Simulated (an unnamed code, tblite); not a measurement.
Forces on Cu(pzH)(SMe) (C4H7CuN2S) at its r2SCAN-D4/def2-SVP geometry. Total charge 0; singlet.

The xTB rows come from tblite. Another isomer (singlet) lies 0.12 eV lower at PBE0-D4/def2-TZVP; other spin states weren't run for this one.

GFN1-xTB (tblite), largest force 1.64 eV/Å:

```xyz
15
positions Å, forces eV/Å
C     0.546    1.626    0.480    0.223   -0.185    0.006
C     1.764    2.306    0.664   -0.063   -0.371   -0.035
C     2.733    1.312    0.671   -0.441   -0.083   -0.057
C    -3.128   -2.036   -1.110   -0.348    0.085   -0.187
Cu   -0.453   -1.109    0.100   -0.483   -0.701   -0.098
N     0.752    0.303    0.379    0.908    1.339    0.249
N     2.084    0.136    0.498    0.312    0.221    0.054
S    -1.724   -2.785   -0.190   -0.219    0.109   -0.156
H    -0.468    2.018    0.419    0.385   -0.063    0.026
H     1.919    3.376    0.778   -0.077   -0.396   -0.046
H     3.815    1.351    0.785   -0.394   -0.005   -0.041
H     2.470   -0.800    0.443   -0.221    0.282    0.012
H    -3.648   -1.265   -0.520    0.190   -0.265   -0.185
H    -3.852   -2.836   -1.329    0.323    0.191    0.129
H    -2.811   -1.596   -2.068   -0.094   -0.158    0.329
```

GFN2-xTB (tblite), largest force 0.85 eV/Å:

```
C -0.124 -0.141 -0.024
C 0.006 -0.222 -0.009
C -0.194 -0.057 -0.026
C -0.526 0.048 -0.272
Cu 0.322 0.474 0.100
N 0.372 0.755 0.095
N 0.034 -0.030 -0.010
S -0.495 -0.081 -0.279
H 0.577 -0.120 0.038
H -0.140 -0.616 -0.072
H -0.619 0.022 -0.062
H 0.006 0.249 0.040
H 0.347 -0.291 -0.070
H 0.347 0.203 0.141
H 0.088 -0.194 0.410
```

PBE-D4/def2-TZVP (unnamed code), largest force 0.29 eV/Å:

```
C -0.063 0.248 0.026
C -0.003 0.025 -0.001
C 0.118 0.098 0.024
C -0.182 0.076 -0.117
Cu -0.078 -0.220 0.000
N -0.196 0.060 -0.022
N 0.280 -0.077 0.016
S 0.003 0.081 -0.005
H 0.135 -0.047 0.010
H -0.021 -0.137 -0.015
H -0.130 0.002 -0.011
H -0.009 0.006 -0.002
H 0.074 -0.080 -0.030
H 0.071 0.016 0.031
H 0.001 -0.052 0.096
```

Wall-clock with 15 atoms in the input: PBE-D4/def2-TZVP single point in the unnamed code, 5.5 s on 4 threads, on Arm Neoverse V2. Time covers all that its run computed. The hosts were shared with other jobs. The unnamed code was a development build.
